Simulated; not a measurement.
Computed with an electronic-structure code on PBE0-D4/def2-TZVP structures; ΔE is electronic, products minus reactants. CCSD(T)/CBS is the MP2 limit (def2-TZVPP, def2-QZVPP) plus CCSD(T) − MP2 in def2-TZVPP, frozen cores. This one scheme is used for every species. Functionals use def2-TZVPP. For Ga outer-core shells are correlated without core-valence functions, which leaves a few kJ/mol of doubt a bond. Scalar relativity is left out up to krypton.

`C[CH](F)[GaH2]` → `[CH]F` + `[CH3][GaH2]`  (formal loss of a carbene)

```json
{"species": "`C[CH](F)[GaH2]`", "PBE0-D4 energy (Eh)": "-2104.11495"}
{"species": "`[CH]F`", "PBE0-D4 energy (Eh)": "-138.31863"}
{"species": "`[CH3][GaH2]`", "PBE0-D4 energy (Eh)": "-1965.65606"}
```

**Question.** Work out ΔE.

**Answer.** ΔE = (-138.31863) + (-1965.65606) − (-2104.11495) = 0.14026 Eh = +3.82 eV. CCSD(T)/CBS gives +3.58 eV.

Largest T1 diagnostic among the species: 0.018.

Leaving LDA and LC-ωPBE aside and taking each functional with its dispersion term where it has one, the values, not all of them listed here, spread over 0.30 eV, from BLYP-D4 to PBE0-D4. LDA lies +0.57 eV from PBE without D4. From PBE to PBE0 (25 % exact exchange), in def2-TZVPP and without D4, ΔE moves by +0.05 eV. The D4 term adds +0.11 eV with B3LYP and +0.06 eV with PBE0; it sums over pairs of atoms, weighted by their polarisabilities, and B3LYP, whose exchange is more repulsive, gets the larger term.

B3LYP here is the variant with VWN-RPA as its local correlation; programs differ in this.

Wall-clock times of runs on species here (3 to 10 atoms): BLYP-D4/def2-TZVPP single point (3 runs), 0.61 to 1.6 s each; LC-wPBE/def2-TZVPP single point (3 runs), 0.96 to 2.2 s each; MP2/def2-QZVPP single point (2 runs), 9 to 18 s each; PBE0-D4/def2-TZVP vibrational analysis (3 runs), 5.5 s to 1.9 min each. They ran on 2 to 4 threads of Arm Neoverse V1 (where recorded). Some hosts were shared, so the times are rough. The program was a development build.
